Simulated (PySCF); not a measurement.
`InChI=1S/C6H7BO2/c8-7(9)6-4-2-1-3-5-6/h1-5,8-9H`

Geometry:
```tsv
atom	x (Å)	y (Å)	z (Å)
O1	2.478	-1.210	-0.798
B2	1.919	-0.040	-0.388
O3	2.747	1.020	-0.155
C4	0.360	0.016	-0.204
C5	-0.402	-1.153	-0.358
C6	-1.785	-1.137	-0.197
C7	-2.438	0.054	0.119
C8	-1.702	1.228	0.274
C9	-0.318	1.202	0.113
H10	3.436	-1.135	-0.868
H11	2.287	1.804	0.158
H12	0.111	-2.085	-0.608
H13	-2.360	-2.058	-0.320
H14	-3.523	0.069	0.245
H15	-2.208	2.165	0.518
H16	0.235	2.141	0.234
```

Computed with PySCF 2.14.0, quadratic response CAM-B3LYP/aug-cc-pVDZ first hyperpolarisability, Taylor convention, gas phase. Geometry: PBE0-D3(BJ)/def2-SVP.

Question: Give the tensor of the static β(0;0,0) in the axes of these coordinates.

Answer: In au, Taylor convention; rows are the first index (the induced dipole):
|  | xx | yy | zz | xy | xz | yz |
| --- | --- | --- | --- | --- | --- | --- |
| x | -112.2 | +51.8 | +26.3 | -1.9 | +16.1 | +7.6 |
| y | -1.9 | -22.3 | -8.1 | +51.8 | +7.6 | -10.3 |
| z | +16.1 | -10.3 | -15.0 | +7.6 | +26.3 | -8.1 |

Norm of βᵢ = ⅓ Σⱼ (βᵢⱼⱼ + βⱼᵢⱼ + βⱼⱼᵢ): 47.8 au, hyper-Rayleigh value 50.6 au.

Time and hardware: the PySCF run behind this (16 atoms in its input) took 79 s of wall time on one thread of Arm Neoverse V2, with a peak memory of 1.1 GiB. The host was shared with other jobs.
